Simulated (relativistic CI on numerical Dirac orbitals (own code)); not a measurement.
# Line list: Forbidden lines, Ds LXIX

Computed by Dirac-Coulomb-Breit CI, separate exchange-only KLI orbitals for each configuration, model QED, unscaled Slater integrals (own radial code, finite nucleus).

CI space (outside the closed core [Ar] 3d10): 4s2 4p6 4d6, 4s2 4p6 4d5 4f, 4s2 4p5 4d7, 4s2 4p4 4d8, 4s 4p6 4d7, 4s 4p6 4d6 4f, 4p6 4d8, 4s2 4p6 4d5 5s, 4s 4p5 4d8, 4s2 4p6 4d5 5d, 4s2 4p6 4d4 5s2, 4s2 4p4 4d7 5s, 4s2 4p6 4d5 6s, 4s 4p6 4d6 5s, 4s 4p6 4d5 5s2, 4p6 4d7 5s. Levels of other configurations are missing.

| λ vac (nm) | Lower | Upper | Type | A (s⁻¹) | gf | Branching (%) |
| --- | --- | --- | --- | --- | --- | --- |
| 7.7597 | 4s2 4p6 4d6 3F_4 [1] | 4s2 4p6 4d6 3F_3 [14] | M1 | 2.41e+06 | 1.52e-05 | 41.0 |
| 7.9622 | 4s2 4p6 4d6 5D_3 [4] | 4s2 4p6 4d6 3F_2 [25] | M1 | 3.04e+06 | 1.45e-05 | 11.8 |
| 7.9977 | 4s2 4p6 4d6 5D_3 [4] | 4s2 4p6 4d6 1G_4 [24] | M1 | 1.99e+06 | 1.72e-05 | 8.9 |
| 8.0155 | 4s2 4p6 4d6 3P_2 [2] | 4s2 4p6 4d6 1D_2 [15] | M1 | 1.72e+06 | 8.28e-06 | 92.2 |
| 8.0301 | 4s2 4p6 4d6 3P_2 [2] | 4s2 4p6 4d6 3F_3 [14] | M1 | 3.43e+06 | 2.32e-05 | 58.4 |
| 8.1469 | 4s2 4p6 4d6 5D_4 [5] | 4s2 4p6 4d6 3F_3 [22] | M1 | 1.96e+06 | 1.36e-05 | 6.0 |
| 8.3030 | 4s2 4p6 4d6 5D_1 [6] | 4s2 4p6 4d6 3D_1 [23] | M1 | 1.37e+07 | 4.25e-05 | 34.3 |
| 8.3226 | 4s2 4p6 4d6 3F_4 [1] | 4s2 4p6 4d6 3D_3 [10] | M1 | 6.50e+06 | 4.73e-05 | 67.7 |
| 8.3458 | 4s2 4p6 4d6 3G_5 [7] | 4s2 4p6 4d6 1G_4 [24] | M1 | 1.48e+07 | 1.39e-04 | 66.5 |
| 8.3989 | 4s2 4p6 4d6 5D_4 [5] | 4s2 4p6 4d6 3H_5 [20] | M1 | 1.77e+06 | 2.06e-05 | 6.0 |
| 8.4943 | 4s2 4p6 4d6 5D_3 [4] | 4s2 4p6 4d6 5D_3 [19] | M1 | 1.90e+07 | 1.44e-04 | 40.9 |
| 8.5156 | 4s2 4p6 4d6 5D_4 [5] | 4s2 4p6 4d6 5D_3 [19] | M1 | 1.55e+07 | 1.18e-04 | 33.3 |
| 8.5593 | 4s2 4p6 4d6 3F_2 [9] | 4s2 4p6 4d6 3F_2 [25] | M1 | 1.26e+07 | 6.91e-05 | 48.8 |
| 8.5982 | 4s2 4p6 4d6 3G_5 [7] | 4s2 4p6 4d6 1I_6 [21] | M1 | 4.83e+06 | 6.96e-05 | 29.8 |
| 8.6073 | 4s2 4p6 4d6 5D_4 [5] | 4s2 4p6 4d6 3H_4 [18] | M1 | 3.77e+07 | 3.77e-04 | 78.9 |
| 8.6251 | 4s2 4p6 4d6 3H_6 [8] | 4s2 4p6 4d6 1I_6 [21] | M1 | 1.13e+07 | 1.64e-04 | 69.7 |
| 8.6345 | 4s2 4p6 4d6 3P_2 [2] | 4s2 4p6 4d6 3D_3 [10] | M1 | 3.00e+06 | 2.35e-05 | 31.2 |
| 8.6460 | 4s2 4p6 4d6 3D_3 [10] | 4s2 4p6 4d6 3F_2 [25] | M1 | 7.52e+06 | 4.22e-05 | 29.2 |
| 8.6627 | 4s2 4p6 4d6 3F_4 [1] | 4s2 4p6 4d6 3G_5 [7] | M1 | 6.07e+06 | 7.51e-05 | 99.1 |
| 8.6879 | 4s2 4p6 4d6 3D_3 [10] | 4s2 4p6 4d6 1G_4 [24] | M1 | 3.69e+06 | 3.76e-05 | 16.5 |
| 8.7227 | 4s2 4p6 4d6 3P_2 [2] | 4s2 4p6 4d6 3F_2 [9] | M1 | 1.74e+07 | 9.91e-05 | 99.6 |
| 8.7505 | 4s2 4p6 4d6 3F_2 [9] | 4s2 4p6 4d6 3D_1 [23] | M1 | 5.97e+06 | 2.05e-05 | 14.9 |
| 8.7506 | 4s2 4p6 4d6 3F_2 [9] | 4s2 4p6 4d6 3F_3 [22] | M1 | 8.52e+06 | 6.84e-05 | 26.2 |
| 8.7611 | 4s2 4p6 4d6 3G_5 [7] | 4s2 4p6 4d6 3H_5 [20] | M1 | 7.64e+06 | 9.67e-05 | 26.1 |
| 8.7890 | 4s2 4p6 4d6 3H_6 [8] | 4s2 4p6 4d6 3H_5 [20] | M1 | 1.51e+07 | 1.92e-04 | 51.5 |
| 8.8412 | 4s2 4p6 4d6 3D_3 [10] | 4s2 4p6 4d6 3F_3 [22] | M1 | 1.27e+07 | 1.04e-04 | 39.1 |
| 8.8498 | 4s2 4p6 4d6 5D_3 [4] | 4s2 4p6 4d6 5D_2 [16] | M1 | 4.56e+07 | 2.67e-04 | 72.2 |
| 8.8880 | 4s2 4p6 4d6 3P_0 [3] | 4s2 4p6 4d6 3P_1 [12] | M1 | 1.29e+07 | 4.59e-05 | 93.4 |
| 8.9651 | 4s2 4p6 4d6 5D_1 [6] | 4s2 4p6 4d6 5D_0 [17] | M1 | 6.84e+07 | 8.25e-05 | 96.1 |
| 8.9880 | 4s2 4p6 4d6 3G_5 [7] | 4s2 4p6 4d6 3H_4 [18] | M1 | 6.78e+06 | 7.39e-05 | 14.2 |
| 9.0485 | 4s2 4p6 4d6 3F_4 [1] | 4s2 4p6 4d6 5D_4 [5] | M1 | 2.80e+07 | 3.09e-04 | 99.9 |
| 9.0584 | 4s2 4p6 4d6 5D_1 [6] | 4s2 4p6 4d6 5D_2 [16] | M1 | 1.51e+07 | 9.30e-05 | 24.0 |
| 9.0727 | 4s2 4p6 4d6 3F_4 [1] | 4s2 4p6 4d6 5D_3 [4] | M1 | 2.38e+07 | 2.05e-04 | 72.9 |
| 9.1773 | 4s2 4p6 4d6 3F_2 [9] | 4s2 4p6 4d6 5D_3 [19] | M1 | 6.78e+06 | 5.99e-05 | 14.5 |
| 9.1850 | 4s2 4p6 4d6 3P_0 [11] | 4s2 4p6 4d6 3D_1 [23] | M1 | 7.65e+06 | 2.90e-05 | 19.2 |
| 9.2179 | 4s2 4p6 4d6 3P_2 [2] | 4s2 4p6 4d6 5D_1 [6] | M1 | 3.25e+07 | 1.24e-04 | 85.3 |
| 9.2771 | 4s2 4p6 4d6 3D_3 [10] | 4s2 4p6 4d6 5D_3 [19] | M1 | 2.40e+06 | 2.17e-05 | 5.2 |
| 9.3860 | 4s2 4p6 4d6 3D_3 [10] | 4s2 4p6 4d6 3H_4 [18] | M1 | 2.05e+06 | 2.44e-05 | 4.3 |
| 9.3997 | 4s2 4p6 4d6 3F_3 [14] | 4s2 4p6 4d6 1G_4 [24] | M1 | 1.20e+06 | 1.43e-05 | 5.4 |
| 9.4445 | 4s2 4p6 4d6 3P_2 [2] | 4s2 4p6 4d6 5D_3 [4] | M1 | 8.82e+06 | 8.25e-05 | 27.0 |
| 9.5062 | 4s2 4p6 4d6 3P_1 [12] | 4s2 4p6 4d6 3D_1 [23] | M1 | 6.26e+06 | 2.54e-05 | 15.7 |
| 9.5335 | 4s2 4p6 4d6 1G_4 [13] | 4s2 4p6 4d6 3F_3 [22] | M1 | 7.67e+06 | 7.32e-05 | 23.6 |
| 9.6002 | 4s2 4p6 4d6 1D_2 [15] | 4s2 4p6 4d6 3D_1 [23] | M1 | 6.20e+06 | 2.57e-05 | 15.5 |
| 9.8804 | 4s2 4p6 4d6 1G_4 [13] | 4s2 4p6 4d6 3H_5 [20] | M1 | 4.69e+06 | 7.56e-05 | 16.0 |
| 10.281 | 4s2 4p6 4d6 3P_0 [3] | 4s2 4p6 4d6 5D_1 [6] | M1 | 5.59e+06 | 2.66e-05 | 14.7 |

Terms are leading LS components. Brackets give the number of a level in order of energy, since labels repeat. The list gives strong lines, with weight on those to low levels, among the lowest 200 of 2774 levels, so that lines to higher ones, which can be the strongest, are missing. Levels whose partners in the same complex of configurations lie outside the list can be far off, and so can their lines. Rates are taken at the computed energies, electric ones in the length gauge.

At this charge energies of transitions that change n are usually good to better than 1 %, and those within a shell (Δn = 0) to a few per cent.

(1) From the table, what is the radiative lifetime of 4s2 4p6 4d6 3D_1?

Answers

(1) The listed rates from this level add up to about 3.98e+07 s⁻¹, 100 % of its decay; with all channels τ = 2.50e-08 s.

LS names give the leading component of a level, which can be under half, so a name can repeat, a term be missing and a line seem to break the LS rules.

Run time: the calculation behind this took 2.1 s on one thread (processor not recorded).
